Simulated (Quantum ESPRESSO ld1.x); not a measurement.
All-electron atom: the polonium ion Po21+ in [Kr] 4d10 4f14 5s2 5p1. Calculated with ld1.x of Quantum ESPRESSO 7.5: Dirac Kohn-Sham, BLYP, spin-unpolarised, spherical densities, point nucleus; open shells are shared between the two j in proportion to 2j + 1.

Unscreened Slater integrals over Kohn-Sham orbitals (cm^-1). Large and small components are both included.

integral          value
F0(5p3/2,5p3/2)  239440
F2(5p3/2,5p3/2)  129590
F0(5p3/2,5p1/2)  247170
G2(5p3/2,5p1/2)  129400
F0(5p3/2,5s1/2)  250680
G1(5p3/2,5s1/2)  165400
F0(5p3/2,4f7/2)  291820
F2(5p3/2,4f7/2)   96311
G2(5p3/2,4f7/2)   31276
G4(5p3/2,4f7/2)   28745
F0(5p3/2,4f5/2)  292460
F2(5p3/2,4f5/2)   95447
G2(5p3/2,4f5/2)   30634
G4(5p3/2,4f5/2)   28217
F0(5p1/2,5p1/2)  256230
F0(5p1/2,5s1/2)  260310
G1(5p1/2,5s1/2)  180620
F0(5p1/2,4f7/2)  308280
G4(5p1/2,4f7/2)   34745
F0(5p1/2,4f5/2)  309020
G2(5p1/2,4f5/2)   38306
F0(5s1/2,5s1/2)  264680
F0(5s1/2,4f7/2)  316040
G3(5s1/2,4f7/2)   39998
F0(5s1/2,4f5/2)  316810
G3(5s1/2,4f5/2)   39156
F0(4f7/2,4f7/2)  479890
F2(4f7/2,4f7/2)  245830
F4(4f7/2,4f7/2)  158300
F6(4f7/2,4f7/2)  115130
F0(4f7/2,4f5/2)  482830
F2(4f7/2,4f5/2)  247060
F4(4f7/2,4f5/2)  159040
G2(4f7/2,4f5/2)  245390
G4(4f7/2,4f5/2)  158010
G6(4f7/2,4f5/2)  114910
F0(4f5/2,4f5/2)  485830
F2(4f5/2,4f5/2)  248370
F4(4f5/2,4f5/2)  159830

The calculation behind this took 0.79 s of wall time on one thread (processor not recorded).
